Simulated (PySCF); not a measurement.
PySCF job for C₂Si, SMILES [C][C][Si] (connectivity only; charge and spin as stated), neutral, multiplicity 1, B3LYP/def2-TZVPD. Geometry: PBE0-D3(BJ)/def2-TZVP. The geometry has at least one imaginary mode, so it is a saddle point at that level.

```python
import numpy as np
from pyscf import gto, scf, dft, lo
from pyscf.data import radii
from pyscf.prop.polarizability import rks as pol

mol = gto.M(
    atom='''
    Si    0.00000000    0.00000000    1.07466194
    C     0.00000000    0.00000000   -0.61485419
    C     0.00000000    0.00000000   -1.89269034
    ''',
    basis='def2-TZVPD',
    charge=0,
    spin=0,
    symmetry=True,
    symmetry_subgroup='C2v',
    max_memory=1600,
    verbose=4,
)
mf = dft.RKS(mol, xc='b3lyp').density_fit(auxbasis='def2-universal-jkfit')
mf.grids.level = 3
mf.conv_tol = 1e-10
mf.max_cycle = 100
mf.kernel()
mf.analyze()

# [left out here: the lines that compute and print the populations, bond orders and multipoles]
```

Log of the run:

```
PySCF version 2.14.0

[INPUT] verbose = 4
[INPUT] num. atoms = 3
[INPUT] num. electrons = 26
[INPUT] charge = 0
[INPUT] spin (= nelec alpha-beta = 2S) = 0
[INPUT] symmetry True subgroup C2v
[INPUT] Mole.unit = angstrom
[INPUT] Symbol           X                Y                Z      unit          X                Y                Z       unit  Magmom
[INPUT]  1 Si     0.000000000000   0.000000000000   1.074661940000 AA    0.000000000000   0.000000000000   2.030816743094 Bohr   0.0
[INPUT]  2 C      0.000000000000   0.000000000000  -0.614854190000 AA    0.000000000000   0.000000000000  -1.161906025641 Bohr   0.0
[INPUT]  3 C      0.000000000000   0.000000000000  -1.892690340000 AA    0.000000000000   0.000000000000  -3.576666381210 Bohr   0.0

nuclear repulsion = 56.1981264441212
point group symmetry = Coov, use subgroup C2v
symmetry origin: [ 0.00000000e+00  0.00000000e+00 -1.45363571e-09]
symmetry axis x: [1. 0. 0.]
symmetry axis y: [0. 1. 0.]
symmetry axis z: [0. 0. 1.]
num. orbitals of irrep A1 = 53
num. orbitals of irrep A2 = 12
num. orbitals of irrep B1 = 26
num. orbitals of irrep B2 = 26
number of shells = 41
number of NR pGTOs = 173
number of NR cGTOs = 117
basis = def2-TZVPD
ecp = {}


[settings echo left out]
init E= -365.75739331361
HOMO (A1) = -0.279552302866545  LUMO (B1) = -0.13923063105008  gap/eV = 3.81835
cycle= 1 E= -365.480068702139  delta_E= 0.277  |g|= 0.53  |ddm|= 2.43
HOMO (A1) = -0.148889981914124  LUMO (B1) = -0.114222528724797  gap/eV = 0.94335
cycle= 2 E= -364.250584300306  delta_E= 1.23  |g|=  1.8  |ddm|= 3.34
HOMO (A1) = -0.285535441406303  LUMO (B2) = -0.134961319463025  gap/eV = 4.09733
cycle= 3 E= -365.567863234676  delta_E= -1.32  |g|= 0.183  |ddm|= 2.48
HOMO (A1) = -0.263277052332835  LUMO (B2) = -0.140272742826861  gap/eV = 3.34712
cycle= 4 E= -365.566335859038  delta_E= 0.00153  |g|= 0.204  |ddm|= 0.366
HOMO (A1) = -0.279540001886254  LUMO (B1) = -0.138127921133301  gap/eV = 3.84802
cycle= 5 E= -365.578899496854  delta_E= -0.0126  |g|= 0.0153  |ddm|= 0.221
HOMO (A1) = -0.280379444726332  LUMO (B2) = -0.13685484435285  gap/eV = 3.90550
cycle= 6 E= -365.57898973839  delta_E= -9.02e-05  |g|= 0.00251  |ddm|= 0.0236
HOMO (A1) = -0.280573911687299  LUMO (B2) = -0.136773052059699  gap/eV = 3.91302
cycle= 7 E= -365.578992300166  delta_E= -2.56e-06  |g|= 0.000328  |ddm|= 0.00453
HOMO (A1) = -0.280616644375819  LUMO (B2) = -0.13678078098487  gap/eV = 3.91397
cycle= 8 E= -365.578992329034  delta_E= -2.89e-08  |g|= 7.37e-05  |ddm|= 0.000572
HOMO (A1) = -0.280612352330724  LUMO (B2) = -0.136773230166032  gap/eV = 3.91406
cycle= 9 E= -365.578992330891  delta_E= -1.86e-09  |g|= 6.86e-06  |ddm|= 0.000102
HOMO (A1) = -0.280613508489516  LUMO (B2) = -0.136774802802666  gap/eV = 3.91405
cycle= 10 E= -365.5789923309  delta_E= -9.09e-12  |g|= 2.6e-06  |ddm|= 2.32e-05
HOMO (A1) = -0.280612915548431  LUMO (B1) = -0.136774600686805  gap/eV = 3.91404
Extra cycle  E= -365.578992330894  delta_E= 5.46e-12  |g|= 4.46e-06  |ddm|= 9.05e-06
converged SCF energy = -365.578992330894
**** SCF Summaries ****
Total Energy =                        -365.578992330894437
Nuclear Repulsion Energy =              56.198126444121165
One-electron Energy =                 -614.139994737872598
Two-electron Energy =                  192.362875962857004
Two-electron Coulomb Energy =          223.961900406241284
DFT Exchange-Correlation Energy =      -31.599024443384295
HOMO-LUMO gap [eV] =                     3.914039910166014
Wave-function symmetry = A1
occupancy for each irrep:     A1   A2   B1   B2
                               9    0    2    2
**** MO energy ****
MO #1 (A1 #1), energy= -66.1883361274323 occ= 2
MO #2 (A1 #2), energy= -10.2159443537637 occ= 2
MO #3 (A1 #3), energy= -10.1575356964388 occ= 2
MO #4 (A1 #4), energy= -5.34589742873975 occ= 2
MO #5 (B1 #1), energy= -3.7058211327377 occ= 2
MO #6 (B2 #1), energy= -3.70582113273771 occ= 2
MO #7 (A1 #5), energy= -3.69751627333775 occ= 2
MO #8 (A1 #6), energy= -0.752179600141208 occ= 2
MO #9 (A1 #7), energy= -0.57266273115993 occ= 2
MO #10 (A1 #8), energy= -0.348238227608988 occ= 2
MO #11 (B1 #2), energy= -0.308973619188659 occ= 2
MO #12 (B2 #2), energy= -0.308973619188658 occ= 2
MO #13 (A1 #9), energy= -0.280612915548431 occ= 2
MO #14 (B1 #3), energy= -0.136774600686805 occ= 0
MO #15 (B2 #3), energy= -0.136774600686804 occ= 0
MO #16 (A1 #10), energy= 0.00430782666716103 occ= 0
MO #17 (A1 #11), energy= 0.0147508436871513 occ= 0
MO #18 (B1 #4), energy= 0.0231252631583398 occ= 0
MO #19 (B2 #4), energy= 0.0231252631583398 occ= 0
MO #20 (A2 #1), energy= 0.0663312273413141 occ= 0
MO #21 (A1 #12), energy= 0.0663312627288242 occ= 0
MO #22 (A1 #13), energy= 0.0710021191117031 occ= 0
MO #23 (B1 #5), energy= 0.0973894158934412 occ= 0
MO #24 (B2 #5), energy= 0.097389415893427 occ= 0
MO #25 (A1 #14), energy= 0.11162519692466 occ= 0
MO #26 (B1 #6), energy= 0.14515057220924 occ= 0
MO #27 (B2 #6), energy= 0.145150572209216 occ= 0
[...]
MO #57 (B1 #12), energy= 0.876638764558632 occ= 0
MO #58 (B2 #12), energy= 0.876638764558639 occ= 0
MO #59 (A2 #6), energy= 0.944425151390211 occ= 0
MO #60 (A1 #30), energy= 0.944425453183005 occ= 0
MO #61 (B1 #13), energy= 0.962229262343607 occ= 0
MO #62 (B2 #13), energy= 0.962229262343609 occ= 0
MO #63 (A1 #31), energy= 1.02212145276359 occ= 0
MO #64 (A2 #7), energy= 1.0221215030297 occ= 0
MO #65 (B1 #14), energy= 1.02798929136025 occ= 0
MO #66 (B2 #14), energy= 1.02798929136026 occ= 0
MO #67 (A1 #32), energy= 1.07513625447431 occ= 0
MO #68 (A2 #8), energy= 1.18054523893006 occ= 0
MO #69 (A1 #33), energy= 1.1805454783624 occ= 0
MO #70 (B1 #15), energy= 1.26970264408017 occ= 0
MO #71 (B2 #15), energy= 1.26970264408005 occ= 0
MO #72 (A1 #34), energy= 1.30293592042711 occ= 0
MO #73 (B1 #16), energy= 1.36627677913585 occ= 0
MO #74 (B2 #16), energy= 1.36627677913587 occ= 0
MO #75 (A1 #35), energy= 1.42663552490237 occ= 0
MO #76 (B1 #17), energy= 1.55142134544668 occ= 0
MO #77 (B2 #17), energy= 1.55142134544672 occ= 0
MO #78 (A1 #36), energy= 1.56517875937941 occ= 0
MO #79 (A1 #37), energy= 1.68695987408383 occ= 0
MO #80 (B1 #18), energy= 1.79950525733288 occ= 0
MO #81 (B2 #18), energy= 1.79950525733282 occ= 0
MO #82 (A1 #38), energy= 1.80706789608269 occ= 0
MO #83 (B1 #19), energy= 1.8503582876972 occ= 0
MO #84 (B2 #19), energy= 1.85035828769698 occ= 0
MO #85 (A1 #39), energy= 1.94525398237493 occ= 0
MO #86 (A1 #40), energy= 2.18791282162674 occ= 0
MO #87 (B1 #20), energy= 2.53775597963433 occ= 0
MO #88 (B2 #20), energy= 2.53775597963433 occ= 0
MO #89 (A2 #9), energy= 2.56765095316068 occ= 0
MO #90 (A1 #41), energy= 2.56765105050969 occ= 0
MO #91 (A1 #42), energy= 2.72909276347789 occ= 0
MO #92 (B1 #21), energy= 2.84477468558055 occ= 0
MO #93 (B2 #21), energy= 2.84477468558053 occ= 0
MO #94 (B1 #22), energy= 2.89647913963519 occ= 0
MO #95 (B2 #22), energy= 2.89647913963519 occ= 0
MO #96 (A2 #10), energy= 3.09919264918778 occ= 0
MO #97 (A1 #43), energy= 3.09919372616034 occ= 0
MO #98 (A2 #11), energy= 3.19497395517908 occ= 0
MO #99 (A1 #44), energy= 3.19497497860602 occ= 0
MO #100 (B1 #23), energy= 3.22583867991438 occ= 0
MO #101 (B2 #23), energy= 3.22583867991435 occ= 0
MO #102 (A1 #45), energy= 3.38829674215014 occ= 0
MO #103 (A1 #46), energy= 3.54299785164211 occ= 0
MO #104 (A2 #12), energy= 3.54299788881575 occ= 0
MO #105 (B1 #24), energy= 3.58760894779619 occ= 0
MO #106 (B2 #24), energy= 3.58760894779619 occ= 0
MO #107 (A1 #47), energy= 3.64204209952394 occ= 0
MO #108 (B1 #25), energy= 4.52144690620717 occ= 0
MO #109 (B2 #25), energy= 4.52144690620711 occ= 0
MO #110 (A1 #48), energy= 4.56864932967527 occ= 0
MO #111 (A1 #49), energy= 4.83221090149226 occ= 0
MO #112 (B1 #26), energy= 6.09943301507591 occ= 0
MO #113 (B2 #26), energy= 6.09943301507585 occ= 0
MO #114 (A1 #50), energy= 6.68522012542498 occ= 0
MO #115 (A1 #51), energy= 10.8617240019771 occ= 0
MO #116 (A1 #52), energy= 22.0534258707182 occ= 0
MO #117 (A1 #53), energy= 22.8330453155562 occ= 0
 ** Mulliken pop on meta-lowdin orthogonal AOs  **
 ** Mulliken pop  **
pop of  0 Si 1s           1.99999
pop of  0 Si 2s           1.99963
pop of  0 Si 3s           1.72744
pop of  0 Si 4s           0.00560
pop of  0 Si 5s           0.00152
pop of  0 Si 6s           0.00057
pop of  0 Si 2px          1.99980
pop of  0 Si 2py          1.99980
pop of  0 Si 2pz          1.99987
pop of  0 Si 3px          0.35594
pop of  0 Si 3py          0.35594
pop of  0 Si 3pz          0.99168
pop of  0 Si 4px          0.00087
pop of  0 Si 4py          0.00087
pop of  0 Si 4pz          0.00577
pop of  0 Si 5px          0.00023
pop of  0 Si 5py          0.00023
pop of  0 Si 5pz          0.00294
pop of  0 Si 6px          0.00003
pop of  0 Si 6py          0.00003
pop of  0 Si 6pz          0.00033
pop of  0 Si 3dxy         0.00000
pop of  0 Si 3dyz         0.00628
pop of  0 Si 3dz^2        0.00853
pop of  0 Si 3dxz         0.00628
pop of  0 Si 3dx2-y2      0.00000
pop of  0 Si 4dxy         0.00000
pop of  0 Si 4dyz         0.00008
pop of  0 Si 4dz^2        0.00105
pop of  0 Si 4dxz         0.00008
pop of  0 Si 4dx2-y2      0.00000
pop of  0 Si 5dxy         0.00000
pop of  0 Si 5dyz         0.00025
pop of  0 Si 5dz^2        0.00172
pop of  0 Si 5dxz         0.00025
pop of  0 Si 5dx2-y2      0.00000
pop of  0 Si 4f-3         0.00000
pop of  0 Si 4f-2         0.00000
pop of  0 Si 4f-1         0.00000
pop of  0 Si 4f+0         0.00031
pop of  0 Si 4f+1         0.00000
pop of  0 Si 4f+2         0.00000
pop of  0 Si 4f+3         0.00000
pop of  1 C 1s            1.99988
pop of  1 C 2s            1.07214
pop of  1 C 3s            0.00698
pop of  1 C 4s            0.00255
pop of  1 C 5s            0.00052
pop of  1 C 6s            0.00010
pop of  1 C 2px           1.07917
pop of  1 C 2py           1.07917
pop of  1 C 2pz           1.18493
pop of  1 C 3px           0.00060
pop of  1 C 3py           0.00060
pop of  1 C 3pz           0.00742
pop of  1 C 4px           0.00002
pop of  1 C 4py           0.00002
pop of  1 C 4pz           0.00270
pop of  1 C 3dxy          0.00000
pop of  1 C 3dyz          0.00008
pop of  1 C 3dz^2         0.00661
pop of  1 C 3dxz          0.00008
pop of  1 C 3dx2-y2       0.00000
pop of  1 C 4dxy          0.00000
pop of  1 C 4dyz          0.00031
pop of  1 C 4dz^2         0.00021
pop of  1 C 4dxz          0.00031
pop of  1 C 4dx2-y2       0.00000
pop of  1 C 5dxy          0.00000
pop of  1 C 5dyz          0.00014
pop of  1 C 5dz^2         0.00046
pop of  1 C 5dxz          0.00014
pop of  1 C 5dx2-y2       0.00000
pop of  1 C 4f-3          0.00000
pop of  1 C 4f-2          0.00000
pop of  1 C 4f-1          0.00144
pop of  1 C 4f+0          0.00433
pop of  1 C 4f+1          0.00144
pop of  1 C 4f+2          0.00000
pop of  1 C 4f+3          0.00000
pop of  2 C 1s            1.99990
pop of  2 C 2s            1.56241
pop of  2 C 3s            0.01787
pop of  2 C 4s            0.00075
pop of  2 C 5s            0.00026
pop of  2 C 6s            0.00010
pop of  2 C 2px           0.55242
pop of  2 C 2py           0.55242
pop of  2 C 2pz           1.36448
pop of  2 C 3px           0.00015
pop of  2 C 3py           0.00015
pop of  2 C 3pz           0.00374
pop of  2 C 4px           0.00049
pop of  2 C 4py           0.00049
pop of  2 C 4pz           0.00410
pop of  2 C 3dxy          0.00000
pop of  2 C 3dyz          0.00156
pop of  2 C 3dz^2         0.00932
pop of  2 C 3dxz          0.00156
pop of  2 C 3dx2-y2       0.00000
pop of  2 C 4dxy          0.00000
pop of  2 C 4dyz          0.00001
pop of  2 C 4dz^2         0.00040
pop of  2 C 4dxz          0.00001
pop of  2 C 4dx2-y2       0.00000
pop of  2 C 5dxy          0.00000
pop of  2 C 5dyz          0.00012
pop of  2 C 5dz^2         0.00020
pop of  2 C 5dxz          0.00012
pop of  2 C 5dx2-y2       0.00000
pop of  2 C 4f-3          0.00000
pop of  2 C 4f-2          0.00000
pop of  2 C 4f-1          0.00000
pop of  2 C 4f+0          0.00070
pop of  2 C 4f+1          0.00000
pop of  2 C 4f+2          0.00000
pop of  2 C 4f+3          0.00000
 [note: PySCF takes these on meta-Lowdin orbitals]
 ** Mulliken atomic charges  **
charge of    0Si =      0.52609
charge of    1C =     -0.45236
charge of    2C =     -0.07373
Dipole moment(X, Y, Z, Debye):  0.00000,  0.00000,  4.57769
Mulliken charges [-0.0011  0.138  -0.1369] spin [0. 0. 0.]
lowdin charges [ 0.7202 -0.634  -0.0862] spin [0. 0. 0.]
meta_lowdin charges [ 0.5261 -0.4524 -0.0737] spin [0. 0. 0.]
IAO charges [ 0.6113 -0.5388 -0.0724] spin [0. 0. 0.]
bond order Si1-C2: Mayer 1.632, Wiberg (Lowdin) 2.267
bond order Si1-C3: Mayer 0.184, Wiberg (Lowdin) 0.814
bond order C2-C3: Mayer 1.072, Wiberg (Lowdin) 2.897
dipole / D [0.     0.     4.5777] traceless quadrupole (Buckingham) / D A [[ 3.9397  0.      0.    ]
 [ 0.      3.9397  0.    ]
 [ 0.      0.     -7.8795]]
ESP charges [ 0.1976  0.2787 -0.4763]
Isotropic polarizability 54.7300473304
Polarizability anisotropy 39.1659975533
```

The run converged.
